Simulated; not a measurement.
The lutetium ion Lu+, configuration [Xe] 4f14 6s2. All-electron calculation, Dirac Kohn-Sham, PW91, spin-unpolarised, spherical densities, finite nucleus; Fermi nuclear charge, rms radius 5.37 fm. Program: a radial shooting solver on a logarithmic mesh with Libxc functionals.

Normalised radial functions P(r) = r R(r) (large component), r in bohr:

r	5p1/2	4f7/2	5d3/2
0.003239	0.0189	0.0000	0.0001
0.003801	0.0231	0.0000	0.0002
0.004425	0.0281	0.0000	0.0003
0.005151	0.0342	0.0000	0.0004
0.005997	0.0417	0.0000	0.0005
0.006981	0.0508	0.0000	0.0008
0.008127	0.0617	0.0000	0.0011
0.009461	0.0749	0.0000	0.0017
0.01101	0.0903	0.0001	0.0025
0.01282	0.1083	0.0001	0.0036
0.01493	0.1286	0.0002	0.0052
0.01738	0.1510	0.0004	0.0076
0.02023	0.1746	0.0007	0.0109
0.02355	0.1981	0.0013	0.0155
0.02742	0.2192	0.0022	0.0218
0.03192	0.2349	0.0038	0.0305
0.03716	0.2412	0.0063	0.0418
0.04326	0.2335	0.0105	0.0564
0.05036	0.2068	0.0172	0.0746
0.05863	0.1573	0.0278	0.0960
0.06825	0.0833	0.0441	0.1200
0.07945	-0.0126	0.0685	0.1446
0.09324	-0.1276	0.1066	0.1675
0.1085	-0.2337	0.1581	0.1818
0.1264	-0.3142	0.2283	0.1829
0.1471	-0.3444	0.3200	0.1650
0.1713	-0.3034	0.4342	0.1236
0.1994	-0.1833	0.5687	0.0577
0.2321	0.0030	0.7168	-0.0281
0.2702	0.2184	0.8672	-0.1227
0.3146	0.4069	1.0046	-0.2090
0.3662	0.5080	1.1123	-0.2675
0.4263	0.4770	1.1749	-0.2805
0.4963	0.3031	1.1839	-0.2384
0.5778	0.0161	1.1398	-0.1423
0.6726	-0.3232	1.0512	-0.0039
0.783	-0.6428	0.9315	0.1582
0.9116	-0.8803	0.7949	0.3232
1.061	-0.9985	0.6544	0.4712
1.235	-0.9909	0.5198	0.5869
1.438	-0.8792	0.3980	0.6605
1.674	-0.7034	0.2932	0.6888
1.949	-0.5082	0.2073	0.6746
2.287	-0.3224	0.1372	0.6221
2.663	-0.1869	0.0884	0.5470
3.1	-0.0961	0.0540	0.4564
3.609	-0.0430	0.0308	0.3575
4.201	-0.0164	0.0161	0.2590
4.891	-0.0052	0.0076	0.1719
5.694	-0.0013	0.0032	0.1047
6.629	-0.0003	0.0012	0.0580
7.717	0.0000	0.0004	0.0274
8.984	0.0000	0.0001	0.0108
10.46	0.0000	0.0000	0.0036

5p1/2: eigenvalue -45.472 eV, 3 radial nodes at r = 0.0780, 0.232, 0.582 bohr, <r> = 1.31 bohr, 90 % of the charge inside 1.92 bohr. 4f7/2: eigenvalue -17.838 eV, 0 radial nodes, <r> = 0.729 bohr, 90 % of the charge inside 1.26 bohr. 5d3/2 (empty): eigenvalue -9.525 eV, 2 radial nodes at r = 0.221, 0.675 bohr, <r> = 2.32 bohr, 90 % of the charge inside 3.70 bohr.

Timing: the run behind this took 0.21 s of wall time on one thread (processor not recorded).
